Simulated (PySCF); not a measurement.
Members of the series B-XY, Y = H; each row names its spin state. Isolated molecules, 0 K electronic values unless said otherwise. One relaxed conformer stands for each flexible species; it need not be the lowest. Strings in code marks are SMILES.

The HOMO from two functionals at the same geometries (PBE0-D3(BJ)/def2-TZVPD), both in PySCF: PBE-D3(BJ)/def2-TZVPD and PBE0-D3(BJ)/def2-TZVPD. 

```json
[
 {"species": "X = hydroxy, multiplicity 1 (`O[BH-]` (lower singlet))", "PBE-D3(BJ)/def2-TZVPD (eV)": "2.25", "PBE0-D3(BJ)/def2-TZVPD (eV)": "1.58"},
 {"species": "X = amino, multiplicity 1 (`[BH-]N` (lower singlet))", "PBE-D3(BJ)/def2-TZVPD (eV)": "2.26", "PBE0-D3(BJ)/def2-TZVPD (eV)": "1.61"},
 {"species": "X = boryl, multiplicity 1 (`[BH-]B` (lower singlet))", "PBE-D3(BJ)/def2-TZVPD (eV)": "1.72", "PBE0-D3(BJ)/def2-TZVPD (eV)": "0.88"},
 {"species": "X = mercapto, multiplicity 1 (`S[BH-]` (lower singlet))", "PBE-D3(BJ)/def2-TZVPD (eV)": "1.55", "PBE0-D3(BJ)/def2-TZVPD (eV)": "0.80"}
]
```

Over these rows, drawn at random from the members with no instability found under either functional, PBE minus PBE0-D3(BJ): mean +0.73 eV, from +0.65 eV to +0.83 eV. All four species are anions whose HOMO lies above zero with both functionals: the level is unbound at these levels of theory and is held in place by the finite basis. The values and their differences are therefore specific to def2-TZVPD, would shift with more diffuse functions, and are not electron detachment energies.
